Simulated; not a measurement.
Os V, 72 electrons, occupied as [Xe] 4f14 5d4. Method: Dirac Kohn-Sham, relativistic LDA (MacDonald-Vosko exchange, VWN5 correlation), spin-unpolarised, spherical densities, finite nucleus; open shells fill j = l - 1/2 first; Fermi nuclear charge, rms radius 5.4126 fm; computed with a radial shooting solver on a logarithmic mesh with Libxc functionals.

Normalised radial functions P(r) = r R(r) (large component), r in bohr:

r,4d5/2,4f7/2,5p3/2
0.002384,0.0002,0.0000,0.0061
0.003179,0.0004,0.0000,0.0102
0.004207,0.0008,0.0000,0.0168
0.00561,0.0018,0.0000,0.0277
0.007423,0.0039,0.0000,0.0442
0.009901,0.0087,0.0001,0.0698
0.0131,0.0183,0.0002,0.1052
0.01747,0.0385,0.0007,0.1532
0.02312,0.0766,0.0020,0.2072
0.03083,0.1488,0.0055,0.2569
0.04113,0.2717,0.0144,0.2732
0.05441,0.4516,0.0351,0.2198
0.07258,0.6831,0.0826,0.0642
0.09603,0.8803,0.1760,-0.1639
0.1281,0.8997,0.3484,-0.3611
0.1695,0.5687,0.6058,-0.3396
0.226,-0.1698,0.9356,-0.0076
0.2991,-1.0191,1.2267,0.4253
0.3989,-1.5499,1.3623,0.5548
0.532,-1.4545,1.2592,0.1256
0.7039,-0.9488,0.9768,-0.5671
0.9388,-0.4186,0.6204,-1.0381
1.242,-0.1244,0.3235,-1.0001
1.657,-0.0212,0.1280,-0.6234
2.192,-0.0020,0.0378,-0.2590
2.924,-0.0001,0.0069,-0.0630
3.869,0.0000,0.0007,-0.0085
5.16,0.0000,0.0000,-0.0005

4d5/2: eigenvalue -311.55 eV, 1 radial node at r = 0.214 bohr, <r> = 0.494 bohr, 90 % of the charge inside 0.740 bohr. 4f7/2: eigenvalue -96.688 eV, 0 radial nodes, <r> = 0.559 bohr, 90 % of the charge inside 0.912 bohr. 5p3/2: eigenvalue -91.864 eV, 3 radial nodes at r = 0.0790, 0.227, 0.561 bohr, <r> = 1.18 bohr, 90 % of the charge inside 1.71 bohr.

The calculation behind this took 0.17 s of wall time on one thread (processor not recorded).
